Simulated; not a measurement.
Fr84+, 3 electrons, occupied as [He] 2s1 (the NIST ground configuration).

Method: non-relativistic Kohn-Sham, TPSS, spin-polarised, spherical densities, point nucleus; open shells are filled with parallel spins first (spin-orbit coupling, left out, can overturn this in heavy ions); meta-GGA in the generalised Kohn-Sham scheme; relativity is left out, which matters for an element this heavy; computed with a radial shooting solver on a logarithmic mesh with Libxc functionals.

Energy parts (eV):
| part | energy |
|---|---|
| total | -229303.92 |
| kinetic | 229302.36 |
| electron-nucleus | -461001.09 |
| Hartree | 4101.38 |
| exchange-correlation | -1706.58 |

Orbitals (lengths in bohr, moments of r in powers of bohr; r(max) is where P^2 peaks):
orbital  occ.  eigenvalue (eV)       <r^4>      <r^2>   r(max)      <r>
1s up       1        -100532.8   4.023e-07  0.0004005  0.01153  0.01732
1s down     1        -100509.1   4.020e-07  0.0004005  0.01153  0.01732
2s up       1        -24687.92  0.00005327   0.005708  0.06094  0.06995

The highest occupied level is 2s up at -24688 eV. Virial ratio -V/T = 2.00001. The electron density at the nucleus is 4.412e+05 e/bohr^3. The density falls to 0.001 e/bohr^3 at r = 0.25 bohr. The spin density at the nucleus is 25399 e/bohr^3 (1s 70, 2s 25329). Summed over all electrons, <r^2> = 0.006509 bohr^2, which gives a Langevin (diamagnetic) susceptibility term of -0.00515 x 10^-6 cm^3/mol.

The run behind this needed 0.07 s of wall time on one thread (processor not recorded).
